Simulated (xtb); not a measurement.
C$_{6}$H$_{5}$CuO, charge -1, doublet, at the geometry of the source list (GFN-xTB shapes and energies of metal compounds can be far from the true ones) (the multiplicity is a formal guess); GFN0-xTB (xtb).

The xtb input:
```
$ xtb coord --gfn 0 --chrg -1 --uhf 1 --json

# file coord
$coord
      0.9866260097       0.4301016660       1.6468963176  cu
     -2.5700275295      -0.7048678445       0.0580145920  c
     -0.7067575706      -2.5023753342      -0.5928070853  c
      1.1606697857      -1.2663054761      -2.0412821598  c
      0.4529673521       1.2957852037      -2.2871355286  c
     -1.8517426295       1.6427389201      -0.9904054619  c
     -4.3057409750      -1.0894271108       1.0472862183  h
     -0.7781892181      -4.4947135874      -0.1878387768  h
      2.7622126764      -2.1531539464      -2.9285085753  h
      1.4214519909       2.7013634952      -3.3939481198  h
     -2.9468389187       3.3565315426      -0.9407056648  h
      3.7291855343       1.6279990564       6.2079392920  o
      2.6463724649       1.1561344430       4.4026839252  c
$end
```

It wrote (shortened):

```
   ID    Z sym.   atoms
    1   29 cu     1
    2    6 c      2-6, 13
    3    1 h      7-11
    4    8 o      12

           -------------------------------------------------
          |                Calculation Setup                |
           -------------------------------------------------

molecular fragmentation (1/2 indicates fragments):
1111111111122
# atoms in fragment 1/2:    11     2
 fragment masses (1/2) :      128.64       28.01
CMA distance (Bohr)    :   6.239
constraining FC (au)   :  0.0500

           -------------------------------------------------
          |                 G F N 0 - x T B                 |
           -------------------------------------------------

          ...................................................
          :                      SETUP                      :
          :.................................................:
          :  # basis functions                  48          :
          :  # atomic orbitals                  47          :
          :  # shells                           27          :
          :  # electrons                        47          :
          :  electronic temp.          300.0000000     K    :
          :  accuracy                    1.0000000          :
          :  -> integral cutoff          0.2500000E+02      :
          :  -> integral neglect         0.1000000E-07      :
          ...................................................

         :::::::::::::::::::::::::::::::::::::::::::::::::::::
         ::                     SUMMARY                     ::
         :::::::::::::::::::::::::::::::::::::::::::::::::::::
         :: total energy             -24.577407720486 Eh    ::
         :: gradient norm              0.168780100024 Eh/a0 ::
         :: HOMO-LUMO gap              0.000389790224 eV    ::
         ::.................................................::
         :: H0 energy                -23.666431357975 Eh    ::
         :: repulsion energy           0.327796831575 Eh    ::
         :: electrostat energy        -1.221538239167 Eh    ::
         :: -> Gsolv                   0.000000000000 Eh    ::
         ::    -> Gsasa                0.000000000000 Eh    ::
         ::    -> Gshift               0.000000000000 Eh    ::
         :: dispersion energy         -0.004871501690 Eh    ::
         :: short-range corr.         -0.012363453229 Eh    ::
         :: add. restraining           0.000000000000 Eh    ::
[...]
     9   1 h        0.926    -0.001     3.070     2.740
    10   1 h        0.926    -0.001     3.070     2.740
    11   1 h        0.926    -0.001     3.070     2.740
    12   8 o        0.856    -0.586    25.695     6.802
    13   6 c        1.741    -0.039    32.924     9.271

 Mol. C6AA /au·bohr⁶  :       3272.090577
 Mol. C8AA /au·bohr⁸  :     110617.443210
 Mol. α(0) /au        :         95.152311

Wiberg/Mayer (AO) data.
largest (>0.10) Wiberg bond orders for each atom

 ---------------------------------------------------------------------------
     #   Z sym  total        # sym  WBO       # sym  WBO       # sym  WBO
 ---------------------------------------------------------------------------
     1  29 cu   2.062 --    13 c    1.006     2 c    0.183     3 c    0.182
                             6 c    0.182     4 c    0.181     5 c    0.181
                            12 o    0.140
     2   6 c    3.974 --     6 c    1.340     3 c    1.340     7 h    0.974
                             1 cu   0.183
     3   6 c    3.974 --     4 c    1.342     2 c    1.340     8 h    0.974
                             1 cu   0.182
     4   6 c    3.973 --     3 c    1.342     5 c    1.340     9 h    0.974
                             1 cu   0.181
     5   6 c    3.973 --     6 c    1.342     4 c    1.340    10 h    0.974
                             1 cu   0.181
     6   6 c    3.974 --     5 c    1.342     2 c    1.340    11 h    0.974
                             1 cu   0.182
     7   1 h    0.985 --     2 c    0.974
     8   1 h    0.985 --     3 c    0.974
     9   1 h    0.985 --     4 c    0.974
    10   1 h    0.985 --     5 c    0.974
    11   1 h    0.985 --     6 c    0.974
    12   8 o    2.122 --    13 c    1.961     1 cu   0.140
    13   6 c    2.995 --    12 o    1.961     1 cu   1.006
 ---------------------------------------------------------------------------

Topologies differ in total number of bonds
Writing topology from bond orders to xtbtopo.mol

 dipole moment from electron density (au)
     X       Y       Z
  -1.5062  -0.6578  -2.5048  total (Debye):    7.615

           -------------------------------------------------
          | TOTAL ENERGY              -24.577407720486 Eh   |
          | GRADIENT NORM               0.168780100024 Eh/α |
          | HOMO-LUMO GAP               0.000389790224 eV   |
           -------------------------------------------------

normal termination of xtb
```
